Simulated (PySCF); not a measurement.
## Relativistic terms along the 10-electron series

Hartree-Fock calculated with PySCF 2.14 for the closed shells 1s1/2, 2s1/2, 2p1/2, 2p3/2, each ion in its own even-tempered s, p basis with a Gaussian nucleus. DC is four-component Dirac-Coulomb; Gaunt and Breit enter at first order (for levels, after relaxing the spinors in their mean field); X2C-1e keeps the bare 1/r₁₂; QED is absent.

Interval 3p3/2 − 3p1/2 (empty levels) in eV:

```csv
ion,bare X2C-1e,screened X2C-1e,DC,DC+Breit,bare/DC+Breit,screened/DC+Breit
Ca¹⁰⁺,0.7279,0.6547,0.6466,0.6229,1.169,1.051
Zn²⁰⁺,5.901,5.502,5.468,5.336,1.106,1.031
Mo³²⁺,28.83,27.42,27.34,26.86,1.073,1.021
Te⁴²⁺,76.83,73.74,73.66,72.59,1.058,1.016
Sm⁵²⁺,171.9,166.0,166.0,163.9,1.048,1.012
Hf⁶²⁺,343.6,333.1,333.6,329.9,1.042,1.010
Pb⁷²⁺,636.1,618.4,620.0,613.7,1.036,1.008
Bk⁸⁷⁺,1461,1424,1431,1418,1.031,1.005
Bh⁹⁷⁺,2458,2397,2412,2390,1.028,1.003
```

The bare one-electron operator overshoots most at low Z (ratio 1.17 for Ca¹⁰⁺, 1.03 for Bh⁹⁷⁺), because the two-electron spin-orbit terms, set mainly by the inner electrons, fall against the nuclear term as σ/Z; here (ratio − 1) × Z is 3.4 for the first ion and 3.0 for the last. From Z = 30 to 107 the DC+Breit interval grows as Z to the power 4.80.

Cost: 9 timed runs behind this needed 40 s to 1.7 min of wall time each (median 55 s), on one thread of various Arm Neoverse and Intel Xeon processors. The hosts were shared, so the times are rough.
